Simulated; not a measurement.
`OC1(S)NB1F`. The species carries charge 0 and has multiplicity 1. Geometry: relaxed with PBE0-D4/def2-TZVP. It is one conformer, not always the lowest.

```xyz
9

O    -1.440    0.356   -0.833
C    -0.295    0.163   -0.057
S    -0.456    1.154    1.459
N     0.072   -1.231    0.055
B     0.998   -0.488   -0.594
F     2.165   -0.525   -1.191
H    -1.522    1.299   -1.008
H     0.858    1.297    1.691
H    -0.379   -2.026    0.478
```

Question: What is the dipole moment at PBE/def2-TZVPP? (Estimate.)

Answer: The calculation gave: 0.50 D, with components (0.29, -0.36, 0.20) D in this frame, pointing from negative to positive charge.

Question: And with r2SCAN, B3LYP, ωB97M-V? (An estimate is asked.)

Answer: Computed: r2SCAN 0.55 D, B3LYP 0.52 D, ωB97M-V 0.55 D.

Question: Give the Mulliken charges with PBE, ωB97M-V, B3LYP in def2-TZVPP. (An estimate is asked.)

Answer: The calculation gave: 
```csv
atom,PBE,ωB97M-V,B3LYP
O1,-0.27,-0.29,-0.31
C2,0.11,0.08,0.14
S3,-0.20,-0.15,-0.17
N4,-0.09,-0.11,-0.13
B5,0.19,0.30,0.26
F6,-0.21,-0.26,-0.25
H7,0.20,0.19,0.20
H8,0.10,0.10,0.09
H9,0.17,0.14,0.17
```

B3LYP here is the variant with VWN-RPA as its local correlation; programs differ in this.

Wall times of runs on this molecule (9 atoms): PBE0-D4/def2-TZVPP single point, 3.4 s; B97M-V/def2-TZVPP single point, 6.5 s; wB97M-V/def2-TZVPP single point, 10 s; PBE0-D4/def2-TZVP relaxation, 53 s; PBE0-D4/def2-TZVP vibrational analysis, 3 min. They ran on 4 threads of virtual AMD Turin. The hosts were shared, so the times are rough. The program was a development build.
